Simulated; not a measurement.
C₃H₅FOSi, SMILES `C/C(F)=C1\O[SiH2]1`, relaxed with RKS PBE0-D4/def2-TZVP from a PBE-D4/def2-SVP geometry. The force threshold is 0.005 eV/Å; the program also tests the step.

The species carries charge 0 and has multiplicity 1.

Start:

```xyz
11

C    -1.387   -0.003   -1.354
C    -0.800   -0.456   -0.062
F    -1.545   -1.360    0.623
C     0.368   -0.046    0.458
O     1.310    0.875   -0.067
Si    1.829    0.207    1.462
H    -2.371    0.489   -1.197
H    -1.556   -0.864   -2.036
H    -0.705    0.715   -1.847
H     1.853    1.157    2.615
H     3.004   -0.714    1.404
```

Question: By how much does the energy fall, and how many steps does the optimiser take? (Best estimate.)

Answer: Computed: 2.06 kcal/mol, in 8 steps.

Question: Which bonds change most? (An estimate is asked.)

Answer: the program gave: O5–Si6 from 1.747 to 1.687 Å; C4–Si6 from 1.791 to 1.763 Å; C2–C4 from 1.343 to 1.319 Å; Si6–H11 from 1.494 to 1.477 Å.

Question: Give the relaxed structure. (Estimate.)

Answer: The calculation gave: 
```xyz
11

C    -1.372    0.002   -1.342
C    -0.788   -0.449   -0.062
F    -1.543   -1.342    0.609
C     0.360   -0.075    0.469
O     1.306    0.845   -0.056
Si    1.812    0.217    1.425
H    -2.344    0.476   -1.175
H    -1.526   -0.846   -2.015
H    -0.705    0.719   -1.820
H     1.828    1.150    2.570
H     2.972   -0.697    1.397
```

Wall-clock time of a run on this molecule (11 atoms): PBE0-D4/def2-TZVP relaxation, 37 s. It ran on 4 threads of Arm Neoverse V1. The host was shared with other jobs. The program was a development build.
